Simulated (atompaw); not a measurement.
## Sr (Z = 38): PAW (atompaw) pseudisation with PBEsol, scalar-relativistic reference atom.

| Item | Value |
| --- | --- |
| Element | Sr (Z = 38) |
| Generator | atompaw 4.2.0.5 |
| Type | PAW |
| Functional | PBEsol |
| Relativity | scalar-relativistic |
| Frozen core | [Kr] |
| Valence charge | 2 |
| Reference configuration | 4d0 5s2 5p0 |
| Partial waves | 5s (bound): rc 3.00 bohr; 5s channel at 4.1 Ry: rc 3.00 bohr; 5p (bound, empty): rc 3.00 bohr; 5p channel at 1.1 Ry: rc 3.00 bohr; 4d (bound, empty): rc 3.00 bohr; 4d channel at 0.4 Ry: rc 3.00 bohr |
| Local potential | vpsmatchnc scheme with l = 3 at -0.5 Ry, radius 2.70 bohr |
| Core correction | smooth core density matched at 1.52 bohr |
| Augmentation charge | sinc compensation charge, radius 2.20 bohr; PAW radius 3.00 bohr; waves and projectors: custom polynom vanderbiltortho |

All-electron outer shells of the reference configuration (PBEsol, scalar-relativistic, ld1.x):

```tsv
shell	level (eV)	outermost node (bohr)	outermost maximum (bohr)
4s	-40.87	0.59	1.19
4p	-22.81	0.61	1.33
5s	-3.54	1.65	3.67
4d	-1.29	0.65	2.12
5p	-1.27	1.96	4.83
```

Results:

- Cutoffs needed: 6 Ry and 6 Ry (the cutoffs (Ry, on a coarse ladder) from which the occupation-weighted sum of valence levels, in a spherical-Bessel basis at the reference potential, stays within 10 and 1 mRy of its value at 400 Ry)
- Ghost test: ghost states, extra bound levels that the all-electron valence spectrum of the same l lacks: s at -256.3 eV, p at -23.4 eV; a true bound ghost makes a file unfit for plane-wave use (spherical-Bessel basis up to 400 Ry, 20 bohr box)
- Lowest eigenvalue of the overlap operator: 0.03 (s channel)
- Overlap eigenvalues printed by atompaw (projector basis): 0.00717, 0.099, 4.77, 97.1, 2.07e+03, 2.22e+03
- Share of each valence orbital outside the PAW sphere: 5s 81 %, 5p 94 %, 4d 52 %

Generation and tests took about 7.5 s on one core of a shared server CPU.
